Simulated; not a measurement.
Program: an electronic-structure code.

Input file:

```yaml
crystal:
  periodic: [false, false, false]
  atoms:
    - { symbol: Si, position_ang: [-0.007991, -0.038185, -0.022116] }
    - { symbol: Si, position_ang: [-0.063607, -0.031706, 2.257056] }
    - { symbol: H, position_ang: [-1.31727, -0.568209, 2.767264] }
    - { symbol: H, position_ang: [1.021199, -0.826047, 2.814437] }
    - { symbol: H, position_ang: [0.081872, 1.321048, 2.776393] }
    - { symbol: "N", position_ang: [1.560285, 0.147882, -0.901131] }
    - { symbol: H, position_ang: [2.103877, -0.756352, -0.757123] }
    - { symbol: H, position_ang: [2.164997, 0.852535, -0.380113] }
    - { symbol: "N", position_ang: [-1.115751, 1.263179, -0.600607] }
    - { symbol: H, position_ang: [-0.929297, 2.142683, -0.032331] }
    - { symbol: H, position_ang: [-0.782145, 1.548721, -1.569959] }
    - { symbol: "N", position_ang: [-0.531714, -1.661961, -0.592169] }
    - { symbol: H, position_ang: [-1.540582, -1.796316, -0.281909] }
    - { symbol: H, position_ang: [-0.638073, -1.59727, -1.649593] }
basis:
  gaussian: { orbitals: STO-3G }
hamiltonian:
  xc: pbe
md:
  timestep: -0.5
  n_steps: 25
  ensemble: nvt_langevin
  temperature: 2000.0
  initial_velocities: maxwell_boltzmann
  seed: 110220
  friction: 0.02
```

Run as:

```bash
$ dft run input.yaml --threads 1 --pin off --max-ram 2048MiB --backend cpu --events-out ev --progress --plain --runs-dir out
```

Question: Does this input run?

Answer: The program refused the input.

```
Error: invalid value for `md.timestep`: must be finite and > 0; got -0.5 fs
```

Run time: the PBE/STO-3G dynamics run behind this (14 atoms in its input) lasted 0.03 s of wall time on one thread of Arm Neoverse V1. The host was shared, so the time is rough. The program was a development build.
